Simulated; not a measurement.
The erbium ion Er+, 67 electrons, occupied as [Xe] 4f12 6s1. Calculated with a radial shooting solver on a logarithmic mesh with Libxc functionals: Dirac Kohn-Sham, BLYP, spin-unpolarised, spherical densities, finite nucleus; open shells fill j = l - 1/2 first; Fermi nuclear charge, rms radius 5.2516 fm.

Radial electron density D(r) = 4 pi r^2 rho(r):

| r (bohr) | D(r) (e/bohr) |
|---|---|
| 0.002154 | 17.52 |
| 0.002507 | 21.74 |
| 0.002942 | 27.05 |
| 0.003425 | 32.98 |
| 0.003988 | 39.78 |
| 0.004642 | 47.39 |
| 0.005404 | 55.65 |
| 0.006291 | 64.27 |
| 0.007383 | 73.26 |
| 0.008595 | 81.13 |
| 0.01001 | 87.67 |
| 0.01165 | 92.20 |
| 0.01356 | 94.23 |
| 0.01579 | 93.61 |
| 0.01853 | 90.61 |
| 0.02157 | 86.76 |
| 0.02511 | 83.77 |
| 0.02923 | 83.68 |
| 0.03403 | 87.98 |
| 0.03993 | 97.29 |
| 0.04649 | 108.5 |
| 0.05412 | 118.1 |
| 0.063 | 121.8 |
| 0.07335 | 117.5 |
| 0.08539 | 107.1 |
| 0.1002 | 96.17 |
| 0.1167 | 92.82 |
| 0.1358 | 98.31 |
| 0.1581 | 106.9 |
| 0.184 | 108.5 |
| 0.2143 | 96.69 |
| 0.2514 | 74.23 |
| 0.2927 | 55.93 |
| 0.3408 | 50.05 |
| 0.3967 | 54.75 |
| 0.4618 | 59.78 |
| 0.542 | 56.34 |
| 0.6309 | 45.13 |
| 0.7345 | 32.23 |
| 0.8551 | 22.54 |
| 0.9954 | 16.87 |
| 1.159 | 13.43 |
| 1.36 | 10.30 |
| 1.583 | 7.276 |
| 1.843 | 4.562 |
| 2.146 | 2.580 |
| 2.498 | 1.399 |
| 2.908 | 0.8020 |
| 3.412 | 0.4995 |
| 3.973 | 0.3275 |
| 4.625 | 0.1959 |
| 5.384 | 0.09835 |
| 6.268 | 0.03930 |
| 7.297 | 0.01201 |
| 8.563 | 0.002486 |
| 9.968 | 0.0003905 |

D(r) has 4 maxima, at r = 0.0141, 0.0625, 0.174, 0.477 bohr, and minima at 0.0272, 0.114, 0.338 bohr, inside which lie 2.01, 11.13, 29.63 electrons.

Timing: the calculation behind this took 0.23 s (wall time) on one thread (processor not recorded).
